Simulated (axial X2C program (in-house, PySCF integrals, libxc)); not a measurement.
# How the levels of CmF⁺ (f8 s0 orbitals) move with the bond length

Calculated with an axial X2C code built on PySCF integrals: two-component X2C with atomic mean-field Coulomb and Gaunt terms, basis Cm dyall-v3z, F dyall-v3z (cores contracted in-house). Orbitals come from Hartree–Fock averaged over the configuration Cm f8 s0; CI then distributes these electrons over the f, s shells of Cm.

At R = 2.042 Å:

| Ω | energy (cm⁻¹) | g∥ | configuration |
| --- | --- | --- | --- |
| 6 | 0 | 17.67 | 100% f8 |
| 5 | 459 | 14.42 | 100% f8 |
| 4 | 941 | 11.18 | 100% f8 |
| 3 | 1421 | 8.06 | 100% f8 |
| 2 | 1855 | 5.13 | 99% f8 |
| 1 | 2176 | 2.47 | 99% f8 |
| 0 | 2297 | 0.00 | 99% f8 |
| 5 | 4079 | 15.10 | 100% f8 |
| 4 | 4209 | 11.09 | 99% f8 |
| 3 | 4403 | 7.49 | 99% f8 |
| 2 | 4577 | 4.18 | 98% f8 |
| 1 | 4796 | 0.86 | 98% f8 |
| 0 | 5032 | 0.00 | 100% f8 |
| 0 | 5416 | 0.00 | 98% f8 |

g∥ is the magnitude of 2⟨Lz + ge Sz⟩ for the +Ω component. The lowest 14 levels at most are listed.

At R = 1.899 Å:

```
Ω  energy (cm⁻¹)     g∥       configuration
6              0  17.67             100% f8
5            385  14.46             100% f8
4            819  11.25              99% f8
3           1273   8.14              99% f8
2           1702   5.23              98% f8
1           2029   2.55              97% f8
0           2153   0.00              96% f8
5           3946  15.06             100% f8
4           4033  11.72  87% f8 + 13% f7 s1
3           4186   8.43  84% f8 + 16% f7 s1
2           4330   4.78  90% f8 + 10% f7 s1
1           4551   1.08   94% f8 + 6% f7 s1
4           4688  14.06  61% f7 s1 + 39% f8
0           4801   0.00  79% f8 + 21% f7 s1
```

The lowest level lies 2478 cm⁻¹ above the lowest at the first distance.

Task: How does the gap from the lowest to the fifth level change between the two distances?

Result: From 1855 to 1702 cm⁻¹, a factor of 0.92.

There is no dynamic correlation: spin–orbit spacings and, for f shells, spacings inside one term are the most reliable numbers, splittings between terms come out too wide, and energies between configurations are not reliable, so the lowest level need not be the ground state of the molecule. At most 4 roots were kept for each Ω > 0 (twice that for Ω = 0) within 2.2 eV of the lowest, so higher up levels can be missing between those listed; levels with Ω > 0 are doubly degenerate and listed once, Ω = 0 levels singly. States that fill the shells left empty in the average are placed too high.

Of two timed runs behind this (inputs of 2 atoms), the shorter needed 3.9 s of wall time and the longer 5.2 s, on one thread of Arm Neoverse N1. The hosts were shared with other jobs, which can slow a run.
